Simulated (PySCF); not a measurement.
## Correlation energy of Rn (radon, neutral)

[Xe] 4f14 5d10 6s2 6p5 7s1, high-spin 3P determinant (an excited configuration). Computed with PySCF 2.14 in aug-cc-pwCVTZ-DK3, with the spin-free X2C one-electron Hamiltonian (Gaussian nucleus). Frozen: [Xe] 4f14 5d10; 8 electrons correlated.

MP2 pair energies summed by pair of shells (mhartree):

| pair | energy | share (%) |
| --- | --- | --- |
| 6p-6p | -66.17 | 52.6 |
| 6s-6p | -35.51 | 28.2 |
| 6p-7s | -15.72 | 12.5 |
| 6s-6s | -6.31 | 5.0 |
| 6s-7s | -2.05 | 1.6 |

Total MP2 correlation energy: -125.76 mhartree.

Same-spin part -32.39 and opposite-spin part -93.37 mhartree; SCS-MP2 scales them by 1/3 and 6/5 to -122.85 mhartree.
